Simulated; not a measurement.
Species: the protactinium ion Pa60+. Configuration: [Ar] 3d10 4s2 5s1 (not the ground configuration). Method: scalar-relativistic Kohn-Sham, LDA (Slater exchange, Perdew-Wang correlation), spin-unpolarised, spherical densities, finite nucleus; Fermi nuclear charge, rms radius 5.6995 fm; computed with a radial shooting solver on a logarithmic mesh with Libxc functionals.

Radial electron density D(r) = 4 pi r^2 rho(r):

| r (bohr) | D(r) (e/bohr) |
|---|---|
| 0.001703 | 40.72 |
| 0.001936 | 47.24 |
| 0.002183 | 54.01 |
| 0.002481 | 61.89 |
| 0.00282 | 70.39 |
| 0.003179 | 78.79 |
| 0.003613 | 88.03 |
| 0.004107 | 97.30 |
| 0.00463 | 105.7 |
| 0.005263 | 113.9 |
| 0.005981 | 121.0 |
| 0.006744 | 126.1 |
| 0.007665 | 129.6 |
| 0.008711 | 130.7 |
| 0.009822 | 129.6 |
| 0.01116 | 126.4 |
| 0.01269 | 121.9 |
| 0.01431 | 117.3 |
| 0.01626 | 113.7 |
| 0.01848 | 112.8 |
| 0.02083 | 115.7 |
| 0.02368 | 123.4 |
| 0.02691 | 135.4 |
| 0.03035 | 148.9 |
| 0.03449 | 162.5 |
| 0.0392 | 171.7 |
| 0.0442 | 173.4 |
| 0.05023 | 167.0 |
| 0.05709 | 153.9 |
| 0.06437 | 140.0 |
| 0.07316 | 129.5 |
| 0.08315 | 127.9 |
| 0.09375 | 134.5 |
| 0.1066 | 145.1 |
| 0.1211 | 150.5 |
| 0.1365 | 144.0 |
| 0.1552 | 123.4 |
| 0.1764 | 93.99 |
| 0.1989 | 66.20 |
| 0.226 | 42.76 |
| 0.2569 | 27.16 |
| 0.2896 | 17.68 |
| 0.3292 | 10.89 |
| 0.3741 | 6.815 |
| 0.4218 | 5.118 |
| 0.4794 | 4.367 |
| 0.5449 | 3.405 |
| 0.6144 | 2.120 |
| 0.6983 | 0.9233 |
| 0.7936 | 0.2766 |
| 0.8948 | 0.06175 |
| 1.017 | 0.008108 |
| 1.156 | 0.0006520 |

D(r) has 3 maxima, at r = 0.00864, 0.0428, 0.121 bohr, and minima at 0.0179, 0.0799 bohr, inside which lie 1.87, 10.99 electrons.

The run behind this took 0.09 s of wall time on one thread (processor not recorded).
